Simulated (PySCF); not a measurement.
Work out the structure from these simulated measurements.

Formula: C5H3F2N.

* NMR, other nuclei: isotropic shieldings of nuclei other than C and H, by class: -54 (1 N), 262 (1 F), 320 (1 F) ppm [GIAO B97-2/pcSseg-2]
* 13C NMR: chemical shifts (computed TMS as zero) by class: 161.8 (1 C), 155.3 (1 C), 149.2 (1 C), 132.2 (1 C), 127.0 (1 C) ppm [GIAO B97-2/pcSseg-2]
* 1H NMR: chemical shifts (computed TMS as zero) by class: 8.22 (1 H), 7.62 (1 H), 7.25 (1 H) ppm [GIAO B97-2/pcSseg-2]
* Rotational structure: rotational constants A, B, C: 3.342, 2.349, 1.379 GHz [PBE0-D3(BJ)/def2-TZVP]
* Dipole: 3.40 D [B97-2/pcSseg-2]

Gas-phase values; electronic properties from PySCF, density fitting. Levels stand in brackets. Geometry: PBE0-D3(BJ)/def2-TZVP; no solvent, vibrations or thermal averaging. Each NMR value is the plain mean over a class of atoms that symmetry, rotation or inversion makes alike.

Question: What is the compound? Reason from the data.

Answer: Numbering: `[F:1][c:2]1[cH:3][cH:4][cH:5][n:6][c:7]1[F:8]`. Its formula, C5H3F2N, gives 4 degrees of unsaturation: 1 ring and 3 π bonds in the structure found (Kekulé form). 5 carbons fall into 5 classes; from least to most shielded: aromatic C–F carbon [C7] (161.8 ppm), aromatic C–F carbon [C2] (155.3 ppm), aromatic CH next to a ring nitrogen [C5] (149.2 ppm), aromatic CH carbon [C3] (132.2 ppm), aromatic CH carbon [C4] (127.0 ppm). Hydrogen classes from least to most shielded: 1 H on an aromatic CH next to a ring nitrogen, C5 (8.22 ppm), 1 H on an aromatic CH carbon, C3 (7.62 ppm), 1 H on an aromatic CH carbon, C4 (7.25 ppm). The other shieldings belong to: -54 ppm, pyridine-type nitrogen [N6]; 262 ppm, aryl fluorine [F8]; 320 ppm, aryl fluorine [F1]. The optimised geometry has point group Cs and is an asymmetric top. Structure: 2,3-difluoropyridine (`FC1=CC=CN=C1F`). Computed isomers that give other values at the same levels: `Fc1cccc(F)n1` (13C chemical shifts (computed TMS as zero) by class: 172.6 (2 C), 151.2 (1 C), 109.9 (2 C) ppm); `Fc1ccnc(F)c1` (13C chemical shifts (computed TMS as zero) by class: 181.8 (1 C), 175.5 (1 C), 158.2 (1 C), 113.9 (1 C), 101.8 (1 C) ppm); `Fc1cncc(F)c1` (13C chemical shifts (computed TMS as zero) by class: 169.0 (2 C), 140.8 (2 C), 115.5 (1 C) ppm). The assignments are read from this structure; whether some other isomer fits the data as well wasn't checked.

Wall times with 11 atoms in the input: B97-2/pcSseg-2 NMR shielding (4 runs), 40 to 79 s each; PBE0-D3(BJ)/def2-TZVP geometry optimisation, 6.8 min. They ran on one thread of various AMD EPYC and Arm Neoverse processors. This isn't a like-for-like benchmark. The hosts were shared with other jobs.
